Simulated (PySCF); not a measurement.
Isomers of C8H8O, one GFN2-xTB conformer each. Single-point energies are computed at PBE0/def2-SVPD (PySCF, gas phase, no added dispersion term), electronic only.

| SMILES | GFN2-xTB relative energy (kJ/mol) |
| --- | --- |
| Cc1ccccc(=O)c1 | 0.0 |
| C#C/C=C(/C#C)OCC | 270.2 |
| C#CC#C[C@H](C)C(C)=O | 205.1 |

Conformers: `[CH:1]#[C:2]/[CH:3]=[C:4](/[C:5]#[CH:6])[O:7][CH2:8][CH3:9]` with C3–C4–O7–C8 6°, C4–O7–C8–C9 79°; `[CH:1]#[C:2][C:3]#[C:4][C@H:5]([CH3:6])[C:7]([CH3:8])=[O:9]` with C4–C5–C7–C8 -56°.

What does PBE0/def2-SVPD give for the same structures?

```tsv
SMILES	PBE0/def2-SVPD E (Eh)	PBE0/def2-SVPD (kJ/mol)	GFN2-xTB (kJ/mol)	point group
Cc1ccccc(=O)c1	-384.14179	0.0	0.0	Cs
C#CC#C[C@H](C)C(C)=O	-384.03782	273.0	205.1	C1
C#C/C=C(/C#C)OCC	-383.99214	392.9	270.2	C1
```

Both levels put the same isomer lowest; measured from each level's own lowest isomer, the values differ by up to 122.7 kJ/mol (C#C/C=C(/C#C)OCC: 270.2 against 392.9). 

Which frontier levels, dipoles and rotational constants go with these structures?

```json
{"SMILES": "Cc1ccccc(=O)c1", "HOMO (eV, PBE0/def2-SVPD)": "-6.90", "LUMO (eV)": "-2.32", "dipole (D)": "5.00", "A, B, C (MHz)": "2342, 1634, 968.3"}
{"SMILES": "C#CC#C[C@H](C)C(C)=O", "HOMO (eV, PBE0/def2-SVPD)": "-7.17", "LUMO (eV)": "-1.11", "dipole (D)": "2.26", "A, B, C (MHz)": "3122, 816.2, 696.5"}
{"SMILES": "C#C/C=C(/C#C)OCC", "HOMO (eV, PBE0/def2-SVPD)": "-6.44", "LUMO (eV)": "-1.36", "dipole (D)": "0.83", "A, B, C (MHz)": "2427, 1223, 876.7"}
```

Run times: 3 timed runs behind this (TDDFT PBE0/def2-SVPD; inputs of 17 atoms) needed 33 to 73 s of wall time each, on one thread of AMD EPYC 9R45 or Arm Neoverse V2 (where recorded). Some hosts were shared, so the times are rough.
